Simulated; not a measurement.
## Ligand exchange: Ge(CH3)(OH) + SiH3(OH) → Ge(OH)2 + SiH3(CH3)

Species: Ge(CH3)(OH), singlet; SiH3(OH), singlet; Ge(OH)2, singlet; SiH3(CH3) (methylsilane), singlet. The partners trade CH3 for OH: Ge–CH3 and Si–OH bonds give way to Ge–OH and Si–CH3.

Shapes, held fixed at every level: PBE0-D4/def2-TZVP. Flexible molecules stand in one conformer, not always the lowest. Programs: an electronic-structure code. The zero-point and thermal change to 298 K, harmonic and unscaled (PBE0-D4/def2-TZVP), is -0.5 kJ/mol.

```json
{"level": "HF/def2-TZVPP", "kind": "Hartree–Fock", "ΔH(298 K) (kJ/mol)": "-15.0", "less CCSD(T)/def2-TZVPP": "+6.1", "core time (sum over the molecules)": "–"}
{"level": "SPW92/def2-TZVPP", "kind": "LDA", "ΔH(298 K) (kJ/mol)": "-33.0", "less CCSD(T)/def2-TZVPP": "-11.9", "core time (sum over the molecules)": "7.8 s"}
{"level": "B3LYP-D4/def2-TZVPP", "kind": "global hybrid", "ΔH(298 K) (kJ/mol)": "-27.1", "less CCSD(T)/def2-TZVPP": "-6.0", "core time (sum over the molecules)": "19 s"}
{"level": "B2PLYP/def2-TZVPP", "kind": "double hybrid", "ΔH(298 K) (kJ/mol)": "-25.8", "less CCSD(T)/def2-TZVPP": "-4.7", "core time (sum over the molecules)": "26 s"}
{"level": "MP2/def2-TZVPP", "kind": "perturbation theory", "ΔH(298 K) (kJ/mol)": "-22.4", "less CCSD(T)/def2-TZVPP": "-1.3", "core time (sum over the molecules)": "–"}
{"level": "CCSD(T)/def2-SVP", "kind": "coupled cluster or CI", "ΔH(298 K) (kJ/mol)": "-34.6", "less CCSD(T)/def2-TZVPP": "-13.5", "core time (sum over the molecules)": "18 s"}
{"level": "CCSD(T)/def2-TZVPP", "kind": "coupled cluster or CI", "ΔH(298 K) (kJ/mol)": "-21.1", "less CCSD(T)/def2-TZVPP": "0.0", "core time (sum over the molecules)": "68 s"}
```

The highest level, CCSD(T)/def2-TZVPP, gives ΔH(298 K) = -21.1 kJ/mol; the levels span -34.6 to -15.0. The column of differences is taken from that level and isn't an error. No measured value is set beside it here. Relativity is left out for Ge. Outer-core shells of Ge are correlated, in sets that cover them unevenly. Core time is wall time times threads, on shared x86 and Arm servers, and rough.

Run times: 24 timed runs behind this (inputs of 5 to 8 atoms) took 0.35 s to 2.5 min of wall time each (median 2.2 s), on 2 to 4 threads of Arm Neoverse V2 (where recorded), plus one NVIDIA H100 GPU for one of the runs. For example: CCSD(T)/def2-SVP single point (4 runs), 0.35 to 6 s each on 2 to 4 threads; PBE0-D4/def2-TZVP vibrational analysis (4 runs), 18 s to 2.5 min each on 2 to 4 threads. The times give a sense of scale, and aren't a controlled comparison. Some hosts and some GPUs were shared, so the times are rough. The program was a development build.
